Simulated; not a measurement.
Bk19+, configuration [Xe] 4f14 5d10 (the NIST ground configuration).

All-electron calculation, scalar-relativistic Kohn-Sham, LB94 model potential, spin-unpolarised, spherical densities, finite nucleus; Fermi nuclear charge, rms radius 5.82 fm (estimated from 0.836 A^(1/3) + 0.57 fm). Program: a radial shooting solver on a logarithmic mesh with Libxc functionals.

Energy parts (eV):
part                   energy
kinetic            1048082.36
electron-nucleus  -2192577.76
Hartree             289102.23
(The LB94 potential has no energy functional, so no total or exchange-correlation energy is given.)

Orbitals (lengths in bohr, moments of r in powers of bohr):
| orbital | occ. | eigenvalue (eV) | <r> | <1/r> |
|---|---|---|---|---|
| 1s | 2 | -132869.1 | 0.01258 | 135.4 |
| 2s | 2 | -25718.06 | 0.05276 | 31.97 |
| 2p | 6 | -21036.58 | 0.04991 | 25.90 |
| 3s | 2 | -6918.051 | 0.1363 | 11.72 |
| 3p | 6 | -5634.658 | 0.1417 | 10.04 |
| 3d | 10 | -4607.434 | 0.1292 | 9.255 |
| 4s | 2 | -2115.798 | 0.2935 | 5.130 |
| 4p | 6 | -1697.956 | 0.3181 | 4.452 |
| 4d | 10 | -1307.189 | 0.3284 | 4.029 |
| 4f | 14 | -905.4617 | 0.3185 | 3.705 |
| 5s | 2 | -781.4996 | 0.5900 | 2.413 |
| 5p | 6 | -643.3792 | 0.6594 | 2.083 |
| 5d | 10 | -505.1149 | 0.7377 | 1.804 |
| 5f | 0 | -368.8064 | 0.8528 | 1.500 |
| 6s | 0 | -395.4687 | 1.082 | 1.274 |
| 6p | 0 | -342.6694 | 1.197 | 1.138 |
| 6d | 0 | -285.3357 | 1.340 | 1.013 |

The highest occupied level is 5d at -505.11 eV. Summed over all electrons, <r^2> = 13.99 bohr^2, which gives a Langevin (diamagnetic) susceptibility term of -11.1 x 10^-6 cm^3/mol.

Time and hardware: the calculation behind this took 4.6 s of wall time on one thread (processor not recorded).
